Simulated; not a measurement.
The same hydrogenolysis along the group O, S, Se.

Calculated with an electronic-structure code (gas phase, PBE0-D4/def2-TZVP geometries, no zero-point term in ΔE). CCSD(T)/CBS adds triple-zeta CCSD(T) − MP2 to the extrapolated MP2 energy (def2 sets, frozen cores). This one scheme is used for every species. For Se outer-core shells are correlated without core-valence functions, which leaves a few kJ/mol of doubt a bond. Scalar relativity is left out up to krypton. One conformer a species, not always the lowest.

Problem. Order these by ΔE at CCSD(T)/CBS, lowest first. (An estimate is asked.)
A. `C[O][Al]([Cl])[Cl]` + H₂ → `[OH][Al]([Cl])[Cl]` + CH₄
B. `C[S][Al]([Cl])[Cl]` + H₂ → `[SH][Al]([Cl])[Cl]` + CH₄
C. `C[Se][Al]([Cl])[Cl]` + H₂ → `[Cl][Al]([Cl])[SeH]` + CH₄

Solution. A (-30.6 kcal/mol), B (-20.4 kcal/mol), C (-18.3 kcal/mol).

Largest T1 diagnostic: 0.010, for `C[O][Al]([Cl])[Cl]`.

Wall-clock times of runs on species here: PBE0-D4/def2-TZVP vibrational analysis (8 runs), 0.15 s to 4.3 min each. They ran on 2 to 4 threads of various AMD EPYC and Arm Neoverse processors (where recorded). Some shared hosts; development build.
